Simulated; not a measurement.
Reaction (cleavage of the Zn–Si bond): `[AlH2][SiH2][ZnH]` + HBr → `[ZnH][Br]` + `[AlH2][SiH3]`

Isolated molecules relaxed with PBE0-D4/def2-TZVP; ΔE leaves out vibrations. CBS: MP2 limit from def2 TZ/QZ plus the TZ coupled-cluster correction, frozen cores. This one scheme is used for every species. Functionals use def2-TZVPP. For Br outer-core shells are correlated without core-valence functions, which leaves a few kJ/mol of doubt a bond. Scalar relativity is left out up to krypton.

`[AlH2][SiH2][ZnH]`:

Cartesian coordinates in Å:
```
Al -1.245 1.325 -0.264
Si 0.671 0.084 0.576
Zn 0.865 -2.061 -0.432
H -1.115 2.218 -1.573
H -2.672 1.174 0.421
H 0.573 -0.108 2.056
H 1.940 0.831 0.316
H 0.983 -3.462 -1.100
```

HBr:

Cartesian coordinates in Å:
```
Br 0.076 -0.637 0.305
H -0.076 0.637 -0.305
```

`[ZnH][Br]`:

Cartesian coordinates in Å:
```
Zn 0.114 -0.208 -0.028
Br -0.956 1.744 0.234
H 0.842 -1.536 -0.207
```

`[AlH2][SiH3]`:

Cartesian coordinates in Å:
```
Al 0.841 0.587 0.965
Si -0.645 -0.435 -0.704
H 0.290 1.100 2.364
H 2.389 0.742 0.645
H -0.605 0.334 -1.982
H -0.203 -1.824 -1.022
H -2.067 -0.505 -0.266
```

| level | ΔE (kJ/mol) |
| --- | --- |
| PBE-D4 | -101.9 |
| BLYP-D4 | -110.1 |
| r2SCAN-D4 | -117.1 |
| BHLYP-D4 | -132.3 |
| CAM-B3LYP-D4 | -124.8 |
| PBE-QIDH | -123.5 |
| RPA@PBE/def2-TZVPP | -115.1 |
| MP2/def2-QZVPP | -126.2 |

**Question.** What does CCSD(T)/CBS give? (An estimate is asked.)

**Answer.** The program gave: -124.2 kJ/mol. The listed levels differ from it by 22.3, 14.1, 7.1, -8.1, -0.6, 0.7, 9.1, -2.0 kJ/mol.

Largest T1 diagnostic among the species: 0.015.

From PBE to PBE0 (25 % exact exchange), in def2-TZVPP and without D4, ΔE moves by −10.6 kJ/mol. In def2-TZVPP, CCSD(T) changes the Hartree–Fock value by +39.7 kJ/mol (the triples alone add +5.3 kJ/mol) and MP2 by +36.1 kJ/mol. At CCSD(T), def2-SVP lies +5.9 kJ/mol from the extrapolated value and def2-TZVPP +5.1 kJ/mol.

Wall-clock times of runs on species here (2 to 8 atoms): CCSD(T)/def2-SVP single point (2 runs), 0.45 to 0.96 s each on 2 threads; BHLYP-D4/def2-TZVPP single point (4 runs), 0.4 to 3.4 s each on 2 to 4 threads; B3LYP-D4/def2-TZVPP single point (4 runs), 0.55 to 4.2 s each on 2 to 4 threads; PBE0-D4/def2-TZVP vibrational analysis (3 runs), 3.5 to 93 s each on 2 to 4 threads. They ran on AMD EPYC 7R13 or virtual AMD Turin (where recorded). Some hosts were shared, so the times are rough. The program was a development build.
